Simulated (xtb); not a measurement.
Someone meant to run xtb 6.7.1 with GFN2-xTB on Cl2Ni, triplet, at a GFN2-xTB geometry (such geometries of metal compounds can be far from the true shape), atoms displaced at random by about 0.06 Å a coordinate.

Input for xtb:
```
$ xtb mol.xyz --gfn 2 --chrg 0 --uhf 2 --ohess --iterations 3 --json

# file mol.xyz
3

Ni     0.00701063    -0.05853776     0.01253463
Cl    -0.08382072    -0.02502588     1.93491204
Cl     0.07467775    -0.12343582    -1.94455154
```

What the program printed (banner, timings and long lists left out):

```
   1    -13.8229071 -0.138229E+02  0.193E+01   10.96       0.0  T
   2    -13.8859681 -0.630609E-01  0.891E+00   10.72       1.0  T
   3    -13.8862944 -0.326314E-03  0.755E+00   11.14       1.0  T

   *** convergence criteria cannot be satisfied within 3 iterations ***

         #    Occupation            Energy/Eh            Energy/eV
      -------------------------------------------------------------
         1        2.0000           -1.0872082             -29.5844
       ...           ...                  ...                  ...
         7        2.0000           -0.4681171             -12.7381
         8        2.0000           -0.4583328             -12.4719
         9        2.0000           -0.4583328             -12.4719
        10        2.0000           -0.4548722             -12.3777
        11        1.9991           -0.4370856             -11.8937
        12        1.0005           -0.4231958             -11.5157
ERROR STOP

Error termination. Backtrace:
        13        1.0005           -0.4231847             -11.5154 (HOMO)
        14                         -0.0139429              -0.3794 (LUMO)
        15                         -0.0139011              -0.3783
        16                          0.0023909               0.0651
        17                          0.0023909               0.0651
        18                          0.0044882               0.1221
       ...                                ...                  ...
        27                          1.7590104              47.8651
      -------------------------------------------------------------
                  HL-Gap            0.4092418 Eh           11.1360 eV
             Fermi-level           -0.3245156 Eh           -8.8305 eV

 transition dipole moment (au) for excitation:          12          13
     X       Y       Z
  -0.0024   0.0019  -0.0001  total (au/Debye):    0.003   0.008
 dE (eV)             :    0.000
 oscillator strength :  0.96605E-10

########################################################################
[ERROR] Program stopped due to fatal error
-3- Single point calculation terminated
-2- xtb_calculator_singlepoint: Electronic structure method terminated
-1- scf: Self consistent charge iterator did not converge
########################################################################

abnormal termination of xtb
```

Task: Why isn't this the intended calculation, and what should change?

Result: --iterations 3 is too few SCF cycles. The run doesn't converge: `-1- scf: Self consistent charge iterator did not converge`. Mend: leave the default.
```diff
-$ xtb mol.xyz --gfn 2 --chrg 0 --uhf 2 --ohess --iterations 3 --json
+$ xtb mol.xyz --gfn 2 --chrg 0 --uhf 2 --ohess --json
```
The mended run converges to -13.88962 Eh.
